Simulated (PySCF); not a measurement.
Intended: HNP (SMILES N#[PH+]), charge +1, singlet, geometry from GFN2-xTB, MP2/6-311G** in PySCF.

The PySCF input:
```python
from pyscf import gto, scf, mp

mol = gto.M(
    atom='''
N    -0.00000000   -0.00000000   -1.07058933
P     0.00000000    0.00000000    0.38043653
H     0,00000000    0.00000000    1.78757733
''',
    basis='6-311g**',
    charge=1,
    spin=0,
    verbose=4,
)

mf = scf.RHF(mol)
mf.kernel()

pt = mp.MP2(mf)
pt.kernel()
print('E(MP2) = %.10f' % pt.e_tot)
```

What the program printed (banner, timings and long lists left out):

```
PySCF version 2.14.0

[INPUT] verbose = 4
[INPUT] num. atoms = 3
[INPUT] num. electrons = 22
[INPUT] charge = 1
[INPUT] spin (= nelec alpha-beta = 2S) = 0
[INPUT] symmetry False subgroup None
[INPUT] Mole.unit = angstrom
[INPUT] Symbol           X                Y                Z      unit          X                Y                Z       unit  Magmom
[INPUT]  1 N      0.000000000000   0.000000000000  -1.070589330000 AA    0.000000000000   0.000000000000  -2.023120625582 Bohr   0.0
[INPUT]  2 P      0.000000000000   0.000000000000   0.380436530000 AA    0.000000000000   0.000000000000   0.718920849480 Bohr   0.0
[INPUT]  3 H      0.000000000000   0.000000000000   0.000000000000 AA    0.000000000000   0.000000000000   0.000000000000 Bohr   0.0

nuclear repulsion = 62.617244349477
number of shells = 24
number of NR pGTOs = 84
number of NR cGTOs = 50
basis = 6-311g**
ecp = {}

******** <class 'pyscf.scf.hf.RHF'> ********
method = RHF
initial guess = minao
damping factor = 0
level_shift factor = 0
DIIS = <class 'pyscf.scf.diis.CDIIS'>
diis_start_cycle = 1
diis_space = 8
diis_damp = 0
SCF conv_tol = 1e-09
SCF conv_tol_grad = None
SCF max_cycles = 50
direct_scf = True
direct_scf_tol = 1e-13
Set gradient conv threshold to 3.16228e-05
Initial guess from minao.
init E= -394.689134018138
  HOMO = -0.412718115133924  LUMO = -0.0666069242204225  gap/eV = 9.41817
cycle= 1 E= -390.982005990048  delta_E= 3.71  |g|= 0.55  |ddm|= 5.22
  HOMO = -0.914847627196274  LUMO = -0.329944534987974  gap/eV = 15.91602
cycle= 2 E= -391.052498581258  delta_E= -0.0705  |g|= 0.251  |ddm|= 1.73
  HOMO = -0.868396661118994  LUMO = -0.280645135814843  gap/eV = 15.99353
cycle= 3 E= -391.060540768736  delta_E= -0.00804  |g|= 0.0929  |ddm|= 0.521
  HOMO = -0.846588485408448  LUMO = -0.264488032772984  gap/eV = 15.83976
cycle= 4 E= -391.062276796198  delta_E= -0.00174  |g|= 0.0291  |ddm|= 0.165
  HOMO = -0.848410266772807  LUMO = -0.263317460808365  gap/eV = 15.92119
cycle= 5 E= -391.062490956383  delta_E= -0.000214  |g|= 0.00441  |ddm|= 0.109
  HOMO = -0.848421342105568  LUMO = -0.263274387677872  gap/eV = 15.92266
cycle= 6 E= -391.062499597697  delta_E= -8.64e-06  |g|= 0.00109  |ddm|= 0.0249
  HOMO = -0.848508802670358  LUMO = -0.263311627334929  gap/eV = 15.92403
cycle= 7 E= -391.062500056071  delta_E= -4.58e-07  |g|= 0.000262  |ddm|= 0.00228
  HOMO = -0.848522594541087  LUMO = -0.263306887072026  gap/eV = 15.92453
cycle= 8 E= -391.062500095217  delta_E= -3.91e-08  |g|= 7.66e-05  |ddm|= 0.000819
  HOMO = -0.848517994382676  LUMO = -0.263306062777352  gap/eV = 15.92443
cycle= 9 E= -391.062500098026  delta_E= -2.81e-09  |g|= 1.38e-05  |ddm|= 0.00034
  HOMO = -0.848518738443801  LUMO = -0.263306772104713  gap/eV = 15.92443
cycle= 10 E= -391.062500098107  delta_E= -8.09e-11  |g|= 1.49e-06  |ddm|= 0.000106
  HOMO = -0.848518904740756  LUMO = -0.263307045449335  gap/eV = 15.92443
Extra cycle  E= -391.062500098108  delta_E= -1.25e-12  |g|= 5.38e-07  |ddm|= 5.89e-06
converged SCF energy = -391.062500098108

******** <class 'pyscf.mp.mp2.RMP2'> ********
nocc = 11, nmo = 50
E(RMP2) = -391.522970031131  E_corr = -0.46046993302308
E(SCS-RMP2) = -391.511721832585  E_corr = -0.449221734476852
E_corr(same-spin) = -0.119240982866359
E_corr(oppo-spin) = -0.341228950156721
E(MP2) = -391.5229700311
```

Q: Find the mistake and give the fix.

A: A coordinate of atom 3 has a decimal comma. The run ends without an error, but with the wrong result: -391.52297 Eh against -395.77084 Eh for the correct input (4.25 Eh). Signs: nuclear repulsion 62.62 Eh in place of 45.23 Eh; MP2 correlation energy -0.4605 Eh in place of -0.4618 Eh. Mend: use a decimal point.
```diff
     atom='''
-N    -0.00000000   -0.00000000   -1.07058933
-P     0.00000000    0.00000000    0.38043653
-H     0,00000000    0.00000000    1.78757733
+N    -0.000000   -0.000000   -1.070589
+P     0.000000    0.000000    0.380437
+H     0.000000    0.000000    1.787577
 ''',
```
